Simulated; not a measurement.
An input meant for SiMeF3 (CH₃F₃Si) (charge 0, singlet; scaled by 0.92).

```yaml
crystal:
  periodic: [false, false, false]
  atoms:
    - {symbol: C, position_ang: [0.001948, -0.002922, 0.916135]}
    - {symbol: F, position_ang: [1.365914, -0.028496, -1.323224]}
    - {symbol: F, position_ang: [-0.658833, 1.205909, -1.314959]}
    - {symbol: F, position_ang: [-0.715496, -1.164777, -1.322404]}
    - {symbol: h, position_ang: [-0.001627, 0.002456, -0.768685]}
    - {symbol: H, position_ang: [-0.944288, 0.033015, 1.273160]}
    - {symbol: H, position_ang: [0.508302, 0.797516, 1.272542]}
    - {symbol: H, position_ang: [0.444080, -0.842701, 1.267435]}
basis:
  gaussian: {orbitals: def2-SVP, nuclear_model: gaussian}
hamiltonian: {xc: {name: CAM-B3LYP}}
accuracy: high
scf: {lower_state_search: light}
output: {forces: true}
```

```sh
$ dft run in.yaml --threads 2 --pin off --events-out ev --progress --plain --max-ram 4352MiB
```

(1) Predict how the program answers.

Answers

(1) The input was rejected before any iteration. An element symbol is wrong.
```
Error: YAML parse error: error: line 8 column 16: `h` is not an element symbol (H … Og, case-exact)
 6 |     - {symbol: F, position_ang: [-0.658833, 1.205909, -1.314959]}
 7 |     - {symbol: F, position_ang: [-0.715496, -1.164777, -1.322404]}
 8 |     - {symbol: h, position_ang: [-0.001627, 0.002456, -0.768685]}
 9 |     - {symbol: H, position_ang: [-0.944288, 0.033015, 1.273160]}
10 |     - {symbol: H, position_ang: [0.508302, 0.797516, 1.272542]}
```

Timing: the run behind this (8 atoms in its input) lasted 0.05 s of wall time on 2 threads of AMD EPYC 9R45. The host was shared, and the program was a development build.
